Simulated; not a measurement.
Reactions of CH$_{6}$ClGeNO, SMILES `C[O][GeH]([NH2])[Cl]`.

Computed with an electronic-structure code on PBE0-D4/def2-TZVP structures; ΔE is electronic, products minus reactants. CBS: MP2 limit from def2 TZ/QZ plus the TZ coupled-cluster correction, frozen cores. This one scheme is used for every species, atoms too. Open shells (•) are unrestricted, without spin–orbit coupling. Spin–orbit coupling would lower the free atoms: a little for Cl, F. Bonds to Ga, Ge, Se are less sure, by a few kJ/mol each and by 10 to 20 or more in all where they break to atoms, as the def2 sets lack core-valence functions. Scalar relativity is left out up to krypton. Each species was taken in one conformer, which may not be the lowest.

Question: Order these by ΔE at CCSD(T)/CBS, lowest first. (Estimate.)
A. `C[O][GeH]([NH2])[Cl]` + `FC1([SeH])C=N1` → `C[O][GeH]([Cl])[SeH]` + `NC1(F)C=N1`
B. `C[O][GeH]([NH2])[Cl]` + H₂ → `C[O][GeH2][Cl]` + NH₃
C. `C[O][GeH]([NH2])[Cl]` + `CSC(O)=S` → `C[O][GeH]([Cl])[S]C` + `NC(O)=S`
D. `C[O][GeH]([NH2])[Cl]` + `BC(C)(C)C` → `C[O][Ge]([CH3])([NH2])[Cl]` + `BC(C)C`
E. `C[O][GeH]([NH2])[Cl]` + F• → `C[O][Ge]([NH2])[Cl]`• + H–F
F. `C[O][GeH]([NH2])[Cl]` + `C[N](C)[Ga]([NH2])[OH]` → `C[O][GeH]([OH])[Cl]` + `C[N](C)[Ga]([NH2])[NH2]`
G. `C[O][GeH]([NH2])[Cl]` + Cl• → `C[O][Ge]([NH2])[Cl]`• + HCl

Answer: E (-229.4 kJ/mol), G (-84.0 kJ/mol), C (-75.4 kJ/mol), A (-58.0 kJ/mol), D (-49.0 kJ/mol), F (-3.0 kJ/mol), B (+8.0 kJ/mol).

Largest T1 diagnostic: 0.016, for `CSC(O)=S`.

Wall times of runs on species here (2 to 16 atoms): PBE0-D4/def2-TZVP relaxation (19 runs), 0.15 s to 2 min each on 2 to 4 threads, plus one NVIDIA H100 GPU for 7 of the runs; PBE0-D4/def2-TZVP vibrational analysis (12 runs), 0.15 s to 5.3 min each on 2 to 4 threads, plus one NVIDIA H100 GPU for one of the runs. They ran on various AMD EPYC, Arm Neoverse and Intel Xeon processors (where recorded). Some hosts and some GPUs were shared with other jobs. The program was a development build.
